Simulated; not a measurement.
`F[Si](F)([SiH3])[SiH3]` + H–F → `F[Si](F)(F)[SiH3]` + SiH₄ at 298.15 K and 1 bar (cleavage of the Si–Si bond).

Calculated with an electronic-structure code (gas phase, PBE0-D4/def2-TZVP geometries, no zero-point term in ΔE). CCSD(T)/CBS is the MP2 limit (def2-TZVPP, def2-QZVPP) plus CCSD(T) − MP2 in def2-TZVPP, frozen cores. This one scheme is used for every species.

```csv
species,CCSD(T)/CBS energy (Eh),H − E (kJ/mol),S (J/(mol·K))
`F[Si](F)([SiH3])[SiH3]`,-1070.54606,173.6,392.0
H–F,-100.39570,33.5,173.6
`F[Si](F)(F)[SiH3]`,-879.54323,111.3,341.5
SiH₄,-291.46306,92.1,204.8
```

H − E and S are ideal-gas, rigid-rotor, harmonic terms from PBE0-D4/def2-TZVP. 1 Eh = 2625.50 kJ/mol, R = 8.31446 J/(mol·K).

Problem. By hand: ΔE, ΔH, ΔS and ΔG.

Solution. ΔE = (-879.54323) + (-291.46306) − (-1070.54606) − (-100.39570) = -0.06453 Eh = -169.4 kJ/mol. Δ(H − E) = 111.3 + 92.1 − 173.6 − 33.5 = -3.7, so ΔH = -173.1 kJ/mol. ΔS = 341.5 + 204.8 − 392.0 − 173.6 = -19.3 J/(mol·K). ΔG = -173.1 − 298.15 × (-19.3)/1000 = -167.3 kJ/mol.

Problem. By hand: the equilibrium constant, and the temperature at which ΔG would vanish if ΔH and ΔS stayed fixed.

Solution. log₁₀ K = −ΔG/(RT ln 10) = 29.3. ΔG = 0 at ΔH/ΔS = 8969 K, far beyond where these terms or the molecules hold.

ΔH outweighs TΔS. A doubt of 5 kJ/mol in ΔE shifts log₁₀ K by 0.9 here. These are equilibria of isolated gas molecules and say nothing of rates. Largest T1 diagnostic: 0.013 (customary marks: 0.02 for closed shells, 0.045 for open ones).

Wall times of runs on species here (2 to 11 atoms): PBE0-D4/def2-TZVPP single point (4 runs), 0.15 to 3.5 s each on 2 to 4 threads; PBE0-D4/def2-TZVP relaxation (4 runs), 0.76 to 24 s each on 2 to 4 threads; MP2/def2-QZVPP single point (2 runs), 18 to 19 s each on 4 threads; CCSD(T)/def2-TZVPP single point (4 runs), 0.25 s to 2.3 min each on 2 to 4 threads. The processor was AMD EPYC 7B13 (where recorded). Some hosts were shared with other jobs. The program was a development build.
